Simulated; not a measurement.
A geometry optimisation was started from the structure below. C2H7Si (intended: SMILES C[SiH]C), positions of Si2 and C3 exchanged.

```xyz
10

C     -1.5623     0.2119     0.1830
Si     1.5738     0.1743    -0.0173
C      0.0081    -0.8642     0.2632
H     -1.5291     0.8747    -0.6810
H     -2.4508    -0.4047     0.0908
H     -1.6789     0.8284     1.0701
H     -0.0570    -1.9942    -0.6679
H      1.6837     0.4338    -1.0703
H      2.4708    -0.3628     0.2813
H      1.5418     1.1027     0.5483
```
Charge 0, spin multiplicity 2.

The numbers are results of B3LYP (VWN5)/def2-TZVP, unrestricted, not measurements.

After 32 energy evaluations the energy has fallen by 1042.9 kJ/mol and it rearranges, SMILES C[CH][SiH3]. Against the start: Newly counted as bonds: C1–C3 (1.91 → 1.49 Å), C3–H7 (1.47 → 1.09 Å). The end point (C1): minimum.

Final geometry:
```xyz
10

C     -1.4708     0.1271     0.0090
Si     1.4957     0.1369     0.0423
C     -0.1819    -0.6185    -0.1001
H     -2.0388     0.0785    -0.9297
H     -2.1218    -0.3113     0.7759
H     -1.3329     1.1820     0.2549
H     -0.2695    -1.6828    -0.3027
H      1.7753     1.0670    -1.0870
H      2.5362    -0.9194     0.0483
H      1.6088     0.9404     1.2893
```

Another start of this set ends 70.2 kJ/mol lower at this level (the intended structure, SMILES C[SiH]C; Cs). At the end point <S²> = 0.75. Bonds are judged by distance (1.2 times the sum of covalent radii, 1.32 for bridging hydrogen, 1.5 where pieces are held stiffly; atoms across a flat four-ring of two O, N, S or halogen bridges, and doubly bridged s-block atoms, are not joined).

The first relaxation and Hessian took very roughly 8 core-minutes.
